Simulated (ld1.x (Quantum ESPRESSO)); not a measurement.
# Reading a pseudo-wave (mendelevium)

Columns: radius, all-electron u(r) and pseudo u(r) of the 5f shell (level -5.55 eV) of mendelevium in the configuration [Xe] 4f14 5d10 6s2 5f13 6p6 6d0 7s2 7p0; LDA (PZ), scalar-relativistic, TM scheme, ld1.x (Quantum ESPRESSO) 7.5.

```csv
r (bohr),all-electron,pseudo
0.160,0.5049,-0.0180
0.320,0.2049,-0.2099
0.480,-0.5223,-0.6241
0.640,-0.9340,-0.9686
0.800,-1.0395,-1.0597
0.960,-0.9869,-0.9909
1.120,-0.8751,-0.8752
1.280,-0.7521,-0.7521
1.440,-0.6375,-0.6375
1.600,-0.5374,-0.5374
1.760,-0.4528,-0.4528
1.920,-0.3820,-0.3820
2.080,-0.3233,-0.3233
2.240,-0.2745,-0.2745
2.400,-0.2339,-0.2339
2.560,-0.2001,-0.2001
2.720,-0.1718,-0.1718
2.880,-0.1480,-0.1480
3.040,-0.1279,-0.1279
3.200,-0.1109,-0.1109
3.360,-0.0965,-0.0965
3.520,-0.0841,-0.0841
3.680,-0.0735,-0.0735
3.840,-0.0644,-0.0644
4.000,-0.0565,-0.0565
4.160,-0.0497,-0.0497
```

(1) How many radial nodes do the two functions have?

(2) At about which radius was the pseudo-wave matched?

(3) Where does each function peak?

(4) Is the pseudo-wave norm-conserving?

## Answers

(1) The all-electron 5f function has n − l − 1 = 1; the pseudo-wave has 0, since the states of the same l below it are removed with the core.

(2) 1.20 bohr, where the columns begin to agree (steps of 0.16 bohr).

(3) Outermost all-electron maximum near 0.80 bohr, pseudo maximum near 0.80 bohr (to the table’s step).

(4) Yes: the TM scheme keeps the norm inside the radius equal to the all-electron one, which fixes the energy derivative of the logarithmic derivative at the level.

Run time: the run behind this took 3.1 s of wall time on one thread (processor not recorded).
